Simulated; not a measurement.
Reaction (redistribution): `C[SiH](Cl)[SeH]` + `[F][SnH]([SH])[Cl]` → `C[SiH](S)[SeH]` + `[F][SnH]([Cl])[Cl]`

Calculated with an electronic-structure code (gas phase, PBE0-D4/def2-TZVP geometries, no zero-point term in ΔE). CCSD(T)/CBS adds triple-zeta CCSD(T) − MP2 to the extrapolated MP2 energy (def2 sets, frozen cores). Elements past krypton have def2 core potentials. For Se, Sn outer-core shells are correlated without core-valence functions, which leaves a few kJ/mol of doubt a bond. Scalar relativity is left out up to krypton. One conformer a species, not always the lowest.

| species | CCSD(T)/CBS(def2) energy (Eh) |
| --- | --- |
| `C[SiH](Cl)[SeH]` | -3190.71776 |
| `[F][SnH]([SH])[Cl]` | -1172.67563 |
| `C[SiH](S)[SeH]` | -3129.29403 |
| `[F][SnH]([Cl])[Cl]` | -1234.09211 |

**Question.** Work out ΔE.

**Answer.** ΔE = (-3129.29403) + (-1234.09211) − (-3190.71776) − (-1172.67563) = 0.00725 Eh = +19.0 kJ/mol.

Largest T1 diagnostic among the species: 0.013.

Wall times of runs on species here: PBE0-D4/def2-TZVP vibrational analysis (3 runs), 85 to 99 s each. They ran on 2 to 4 threads of AMD EPYC 7R13 or Intel Xeon Platinum 8581C (where recorded). Some shared hosts; development build.
